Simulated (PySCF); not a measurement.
**²⁹Si chemical shifts**

PySCF calculation with PBE0/pcSseg-1 with gauge-including orbitals and structure optimised with GFN2-xTB; a single conformation, no solvent model, non-relativistic Hamiltonian, fast rotation and ring inversion assumed for equivalent nuclei.

Shieldings were converted by a linear fit to measured shifts: ²⁹Si: δ = 279.94 − 0.822σ (rms 8.9 ppm, 72 shifts, 25.8 ppm with the 6 outliers that the fit left out vs TMS, solution or neat liquid). Occasional misses reach two or three times the rms, and more in compound classes unlike the fitted ones.

Problem. Give the ²⁹Si shifts of `FCCC([SiH3])([SiH3])C(Cl)Cl`, `CS[Si@@H](O[SiH3])c1ccco1`, `O=C(CC[SiH3])C[SiH2]P`, `CC(=O)[C@@H]1[SiH2][SiH2][SiH2]C1=O`, `C#C/C=C/CO[SiH](F)F`, `CC[Si@@H](N)P`.

Solution. 
```json
{"compound": "FCCC([SiH3])([SiH3])C(Cl)Cl", "environment": "silicon bonded to C, 3 H (×2)", "δ (ppm)": "-56.5"}
{"compound": "[CH3:1][S:2][Si@@H:3]([O:4][SiH3:5])[c:6]1[cH:7][cH:8][cH:9][o:10]1", "environment": "Si3: silicon bonded to C, O, S, H", "δ (ppm)": "-28.3"}
{"compound": "[CH3:1][S:2][Si@@H:3]([O:4][SiH3:5])[c:6]1[cH:7][cH:8][cH:9][o:10]1", "environment": "Si5: silicon bonded to O, 3 H", "δ (ppm)": "-41.8"}
{"compound": "[O:1]=[C:2]([CH2:3][CH2:4][SiH3:5])[CH2:6][SiH2:7][PH2:8]", "environment": "Si7: silicon bonded to C, P, 2 H", "δ (ppm)": "-42.6"}
{"compound": "[O:1]=[C:2]([CH2:3][CH2:4][SiH3:5])[CH2:6][SiH2:7][PH2:8]", "environment": "Si5: silicon bonded to C, 3 H", "δ (ppm)": "-70.5"}
{"compound": "[CH3:1][C:2](=[O:3])[C@@H:4]1[SiH2:5][SiH2:6][SiH2:7][C:8]1=[O:9]", "environment": "Si5: silicon bonded to C, Si, 2 H, in a 5-membered ring", "δ (ppm)": "-51.5"}
{"compound": "[CH3:1][C:2](=[O:3])[C@@H:4]1[SiH2:5][SiH2:6][SiH2:7][C:8]1=[O:9]", "environment": "Si7: silicon bonded to C, Si, 2 H, in a 5-membered ring", "δ (ppm)": "-88.0"}
{"compound": "[CH3:1][C:2](=[O:3])[C@@H:4]1[SiH2:5][SiH2:6][SiH2:7][C:8]1=[O:9]", "environment": "Si6: silicon bonded to 2 Si, 2 H, in a 5-membered ring", "δ (ppm)": "-110.5"}
{"compound": "C#C/C=C/CO[SiH](F)F", "environment": "silicon bonded to 2 F, O, H", "δ (ppm)": "-61.6"}
{"compound": "CC[Si@@H](N)P", "environment": "silicon bonded to C, N, P, H", "δ (ppm)": "-15.8"}
```

Problem. Order these by ²⁹Si shift, lowest first.
A. FCOC1=C(F)C=C[SiH2]1
B. CC1=CC=CO[Si]1(F)F
C. FC(F)c1ccc([SiH3])o1
D. C=C(C)/C=C(\[SiH3])C(C)C
E. C1C[SiH2]N[SiH2]1
F. CCCCCCC#C[SiH3]

Solution. F (-89.3 ppm, silicon bonded to C, 3 H), C (-77.5 ppm, silicon bonded to C, 3 H), D (-65.3 ppm, silicon bonded to C, 3 H), B (-56.0 ppm, silicon bonded to C, 2 F, O, in a 6-membered ring), A (-47.0 ppm, silicon bonded to 2 C, 2 H, in a 5-membered ring), E (-24.8 ppm, silicon bonded to C, N, 2 H, in a 5-membered ring).

Run times: 12 timed runs behind this (PBE0/pcSseg-1 NMR shielding; inputs of 14 to 25 atoms) needed 15 s to 1.8 min of wall time each (median 40 s), on one thread of various AMD EPYC and Arm Neoverse processors (where recorded). Some hosts were shared, so the times are rough.
